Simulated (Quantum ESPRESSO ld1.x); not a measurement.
Po XLI, configuration [Kr] 4d8 (the NIST ground configuration). All-electron calculation, Dirac Kohn-Sham, BLYP, spin-unpolarised, spherical densities, point nucleus; open shells are shared between the two j in proportion to 2j + 1. Program: ld1.x of Quantum ESPRESSO 7.5.

Unscreened Slater integrals over Kohn-Sham orbitals (hartree). Large and small components are both included. Empty in this configuration: 5p1/2, 5p3/2, 5s1/2.

integral,value
"F0(5p3/2,5p3/2)",1.3699
"F2(5p3/2,5p3/2)",0.72409
"F0(5p3/2,5p1/2)",1.4071
"G2(5p3/2,5p1/2)",0.71831
"F0(5p3/2,5s1/2)",1.4125
"G1(5p3/2,5s1/2)",0.93288
"F0(5p3/2,4d5/2)",1.6500
"F2(5p3/2,4d5/2)",0.59118
"G1(5p3/2,4d5/2)",0.16384
"G3(5p3/2,4d5/2)",0.16913
"F0(5p3/2,4d3/2)",1.6574
"F2(5p3/2,4d3/2)",0.58383
"G1(5p3/2,4d3/2)",0.16280
"G3(5p3/2,4d3/2)",0.16652
"F0(5p1/2,5p1/2)",1.4497
"F0(5p1/2,5s1/2)",1.4557
"G1(5p1/2,5s1/2)",0.99126
"F0(5p1/2,4d5/2)",1.7244
"G3(5p1/2,4d5/2)",0.19225
"F0(5p1/2,4d3/2)",1.7325
"G1(5p1/2,4d3/2)",0.18252
"F0(5s1/2,5s1/2)",1.4621
"F0(5s1/2,4d5/2)",1.7333
"G2(5s1/2,4d5/2)",0.20033
"F0(5s1/2,4d3/2)",1.7412
"G2(5s1/2,4d3/2)",0.19433
"F0(4d5/2,4d5/2)",2.4666
"F2(4d5/2,4d5/2)",1.2554
"F4(4d5/2,4d5/2)",0.85471
"F0(4d5/2,4d3/2)",2.4911
"F2(4d5/2,4d3/2)",1.2651
"G2(4d5/2,4d3/2)",1.2570
"G4(4d5/2,4d3/2)",0.85606
"F0(4d3/2,4d3/2)",2.5168
"F2(4d3/2,4d3/2)",1.2768

Timing: the run behind this needed 1.6 s (wall time) on one thread (processor not recorded).
